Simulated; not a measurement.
`BOB` + `C#CS` → `BSC#C` + `BO`  (ligand exchange at a B–O bond)

Program: an electronic-structure code. Geometries: PBE0-D4/def2-TZVP. ΔE: electronic, gas phase. CBS: MP2 limit from def2 TZ/QZ plus the TZ coupled-cluster correction, frozen cores. This one scheme is used for every species. DFT in def2-TZVPP. B3LYP here is the variant with VWN-RPA as its local correlation; programs differ in this. One conformer a species, not always the lowest.

| level | ΔE (kcal/mol) |
| --- | --- |
| r2SCAN | 6.0 |
| B3LYP | 15.1 |

**Question.** What does CCSD(T)/CBS give? (Best estimate.)

**Answer.** The calculation gave: +11.1 kcal/mol. The listed levels differ from it by -5.1, 4.0 kcal/mol.

Largest T1 diagnostic among the species: 0.014.

From PBE to PBE0 (25 % exact exchange), in def2-TZVPP and without D4, ΔE moves by +2.9 kcal/mol. In def2-TZVPP, CCSD(T) changes the Hartree–Fock value by −19.7 kcal/mol (the triples alone add −3.7 kcal/mol) and MP2 changes it by −24.0 kcal/mol.

CCSD(T)/CBS has its own doubt, a few kJ/mol and more with outer-core shells, so smaller differences from it don't rank the levels.

Wall times of runs on species here (5 to 7 atoms): PBE0-D4/def2-TZVPP single point (4 runs), 0.65 to 5.5 s each; PBE0-D4/def2-TZVP vibrational analysis (4 runs), 13 s to 1.7 min each. They ran on 2 to 4 threads of Intel Xeon Platinum 8259CL (where recorded). Some hosts were shared, so the times are rough. The program was a development build.
